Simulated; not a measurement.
`CCOB(F)Cl` + `C[SiH3]` → `FB(Cl)C[SiH3]` + `CCO`  (formal exchange of groups at a B–O bond)

Program: an electronic-structure code. Geometries: PBE0-D4/def2-TZVP. ΔE: electronic, gas phase. CBS: MP2 limit from def2 TZ/QZ plus the TZ coupled-cluster correction, frozen cores. This one scheme is used for every species. Functionals use def2-TZVPP. B3LYP here is the variant with VWN-RPA as its local correlation; programs differ in this. Each species was taken in one conformer, which may not be the lowest.

Problem. Is it downhill or uphill in electronic energy at CCSD(T)/CBS, and by how much? (Estimate.)

Solution. Computed: Uphill: ΔE = +1.22 eV.

Problem. What do these levels give: B3LYP, CCSD/def2-TZVPP, HF/def2-QZVPP, MP2/def2-QZVPP, HF/CBS(def2), MP2/CBS(def2)? (An estimate is asked.)

Solution. The program gave: B3LYP 1.27, CCSD/def2-TZVPP 1.25, HF/def2-QZVPP 1.35, MP2/def2-QZVPP 1.23, HF/CBS(def2) 1.35, MP2/CBS(def2) 1.22 eV.

Largest T1 diagnostic among the species: 0.012.

In def2-TZVPP, CCSD(T) changes the Hartree–Fock value by −0.11 eV (the triples alone add −0.01 eV) and MP2 changes it by −0.11 eV.

Wall-clock times of runs on species here (8 to 11 atoms): PBE0-D4/def2-TZVPP single point (4 runs), 0.7 to 3.3 s each; CCSD(T)/def2-TZVPP single point (4 runs), 3.9 s to 3.5 min each. They ran on 2 to 4 threads of various AMD EPYC and Arm Neoverse processors (where recorded). Some hosts were shared, so the times are rough. The program was a development build.
